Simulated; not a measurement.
These are the eigenvalues of the occupied orbitals of an atom or ion with whole-number occupations (hartree). Method: scalar-relativistic Kohn-Sham, LB94 model potential, spin-polarised, spherical densities, finite nucleus; Fermi nuclear charge, rms radius of each element as measured or else 0.836 A^(1/3) + 0.57 fm; computed with a radial shooting solver on a logarithmic mesh with Libxc functionals.

1s: -3843.678
2s: -711.5770
2p: -600.9367
3s: -180.8191
3p: -149.7237
3d: -120.7659
4s: -48.38246
4p: -38.24075
4d: -27.35014
4f: -15.57171
5s: -14.18322
5p: -11.09279
5d: -7.70175

Which element is it, and in what charge state? The configuration may be excited. Open shells, if any, are filled with parallel spins first.

Answer. Z = 88, radium, charge +10: Ra10+ in [Xe] 4f14 5d10. The list shows which subshells hold electrons but not how many an open one holds; the 1s level, -3843.7 hartree, gives Z - s = 87.7 by -(Z - s)^2/2, which with screening and relativity narrows Z to a few neighbours, and the depths of the outer levels then fix element, charge and occupations together.

Time and hardware: the calculation behind this took 0.43 s on one thread (processor not recorded).
